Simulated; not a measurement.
A set of 12 reactions (group exchange), with CCSD(T)/CBS values in kJ/mol:

```
                                                                                 reaction      ΔE
                              `[CH3][Al]([CH3])[F]` + `C#N` → `[CH3][Al]([F])[C]#N` + CH₄   -74.7
      `[OH][Ge]([OH])([OH])[Cl]` + `N#CC[SiH3]` → `[OH][Ge]([OH])([OH])[SiH3]` + `N#CCCl`   146.4
                                  `C=N[SiH2][TeH]` + `ClCCl` → `C=N[SiH2]Cl` + `ClC[TeH]`   -66.4
             `CC[SiH2]C#N` + `[SiH3][CH2][InH2]` → `[CH3][InH][CH2][SiH3]` + `C[SiH2]C#N`   -37.9
                              `C[SiH2][Se]C` + `B[SiH2]B` → `B[SiH](B)[SiH2]C` + `C[SeH]`    47.2
                                      `C=N[SiH2][TeH]` + `NCS` → `N[SiH2][TeH]` + `C=NCS`   -32.5
       `BN[SiH2][SiH3]` + `[AlH2][SiH2][SiH3]` → `[AlH2][SiH]([SiH3])[SiH3]` + `BN[SiH3]`   -21.8
               `C/C(F)=[CH]/[GeH3]` + `CO[SiH](O)F` → `O[SiH](F)[O][GeH3]` + `C/C=C(/C)F`  -110.3
                      `[BH2][AlH][CH2]OC` + `CC(=N)CF` → `BC(=N)CF` + `CO[CH2][AlH][CH3]`   -42.6
                   `[CH3][GeH2][BH][AlH2]` + `CNNC` → `C[NH][GeH2][CH3]` + `CN[BH][AlH2]`  -299.6
             `C=[CH][GeH]([NH2])[Cl]` + `BO[SiH2]F` → `BO[SiH](F)C=C` + `[NH2][GeH2][Cl]`   -10.4
`C[O][Al]([OH])[O][SiH3]` + `CO[SiH](O)Br` → `CO[Si](O)([SiH3])Br` + `C[O][Al]([OH])[OH]`   110.7
```

Isolated molecules relaxed with PBE0-D4/def2-TZVP; ΔE leaves out vibrations. CCSD(T)/CBS adds triple-zeta CCSD(T) − MP2 to the extrapolated MP2 energy (def2 sets, frozen cores). This one scheme is used for every species. Double bonds are as drawn, so ΔE can hold a change between cis and trans. Functionals use def2-TZVPP. B3LYP here is the variant with VWN-RPA as its local correlation; programs differ in this. def2 core potentials past Kr. For Br, Ge, In, Se, Te outer-core shells are correlated without core-valence functions, which leaves a few kJ/mol of doubt a bond. Scalar relativity is left out up to krypton. Each species was taken in one conformer, which may not be the lowest.

(1) Give the mean, mean absolute and largest difference (level minus CCSD(T)/CBS, kJ/mol) for: PBE-D4, r2SCAN-D4, B3LYP-D4, r2SCAN, PBE0, B3LYP, HF/def2-TZVPP, MP2/def2-TZVPP, SCS-MP2/def2-TZVPP, CCSD(T)/def2-TZVPP, HF/def2-QZVPP, MP2/def2-QZVPP, SCS-MP2/def2-QZVPP, MP2/CBS(def2). (An estimate is asked.)

The largest T1 diagnostic in the set is 0.015, for `B[SiH2]B` (customary mark 0.02).

CCSD(T)/CBS is a level of theory with its own doubt, and the functionals carry their triple-zeta basis error, so these figures describe this set and don't rank the functionals.

Answers

(1) The program gave:
```
             level  mean  mean absolute  largest
            PBE-D4   0.7           12.1    -28.8
         r2SCAN-D4   1.1            5.2     14.8
          B3LYP-D4   0.1            3.1      5.7
            r2SCAN   1.1            5.1     14.5
              PBE0   1.5            7.3     15.0
             B3LYP   0.1            3.4     -7.0
     HF/def2-TZVPP   3.3           13.1     35.8
    MP2/def2-TZVPP  -1.2            5.6    -16.6
SCS-MP2/def2-TZVPP  -0.6            5.9     13.8
CCSD(T)/def2-TZVPP   0.2            1.7      4.4
     HF/def2-QZVPP   3.2           13.7     38.7
    MP2/def2-QZVPP  -1.4            5.6    -15.7
SCS-MP2/def2-QZVPP  -0.8            5.9     13.7
     MP2/CBS(def2)  -1.4            5.2    -14.4
```

Wall times of runs on species here (3 to 15 atoms): PBE-D4/def2-TZVPP single point (47 runs), 0.3 to 6.5 s each on 2 to 4 threads, plus one NVIDIA H100 GPU for 2 of the runs; B3LYP-D4/def2-TZVPP single point (47 runs), 0.35 to 11 s each on 2 to 4 threads, plus one NVIDIA H100 GPU for 2 of the runs; r2SCAN-D4/def2-TZVPP single point (47 runs), 0.6 to 12 s each on 2 to 4 threads, plus one NVIDIA H100 GPU for 2 of the runs; MP2/def2-QZVPP single point (44 runs), 2.8 to 45 s each on 2 to 4 threads, plus one NVIDIA H100 GPU for 5 of the runs; PBE0-D4/def2-TZVP relaxation (47 runs), 0.85 s to 2.2 min each on 2 to 4 threads, plus one NVIDIA H100 GPU for 5 of the runs; PBE0-D4/def2-TZVP vibrational analysis (36 runs), 1.7 s to 5.1 min each on 2 to 4 threads, plus one NVIDIA H100 GPU for one of the runs. They ran on various AMD EPYC, Arm Neoverse and Intel Xeon processors (where recorded). Some hosts and some GPUs were shared, so the times are rough. The program was a development build.
